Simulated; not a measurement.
The input (input.yaml):

```yaml
crystal:
  periodic: [false, false, false]
  atoms:
    - { symbol: Hf, position_ang: [0.0, 0.0, 0.0] }
    - { symbol: "N", position_ang: [0.0, 0.0, 2.56] }
    - { symbol: H, position_ang: [-0.877, -0.2713, 3.09] }
    - { symbol: H, position_ang: [0.877, 0.2713, 3.09] }
    - { symbol: "N", position_ang: [2.084, 0.0, -0.7359] }
    - { symbol: H, position_ang: [2.5823, -0.918, -0.9166] }
    - { symbol: H, position_ang: [2.5853, 0.918, -0.9082] }
    - { symbol: "N", position_ang: [-1.0409, 1.8034, -0.7359] }
    - { symbol: H, position_ang: [-2.061, 1.7482, -1.0186] }
    - { symbol: H, position_ang: [-0.5204, 2.7241, -0.8065] }
    - { symbol: "N", position_ang: [-1.0409, -1.8034, -0.7359] }
    - { symbol: H, position_ang: [-1.5759, -2.4197, -0.0595] }
    - { symbol: H, position_ang: [-1.0055, -2.0526, -1.7656] }
    - { symbol: Si, position_ang: [-2.7615, 0.0088, 0.9176] }
    - { symbol: H, position_ang: [-3.5522, -0.8999, 0.0925] }
    - { symbol: H, position_ang: [-2.814, -0.4287, 2.3095] }
    - { symbol: H, position_ang: [-3.3059, 1.3594, 0.8118] }
    - { symbol: H, position_ang: [-1.3991, 0.0045, 2.2513] }
basis:
  gaussian: { orbitals: def2-SVP }
hamiltonian:
  xc: pbe
relax:
  f_tol: 0.15
  max_steps: 25
  restrain:
    - { distance: [0, 13], at: 2.61, k: 30.0 }
    - { distance: [17, 1], at: 1.06, k: 30.0 }
    - { distance: [0, 1], at: 3.41, k: 30.0 }
    - { distance: [17, 13], at: 2.66, k: 30.0 }
```

Launched with:

```bash
$ dft run input.yaml --threads 4 --pin off --max-ram 5120MiB --backend cpu --events-out ev --progress --plain --runs-dir out
```

Hardware: 4 threads of AMD EPYC 9R45 96-Core Processor (Zen 5), with other jobs on the host.

Question: Roughly how long does this run take, and how much memory?

Answer: 29 s, with a peak of 0.27 GiB, for 25 ionic steps.
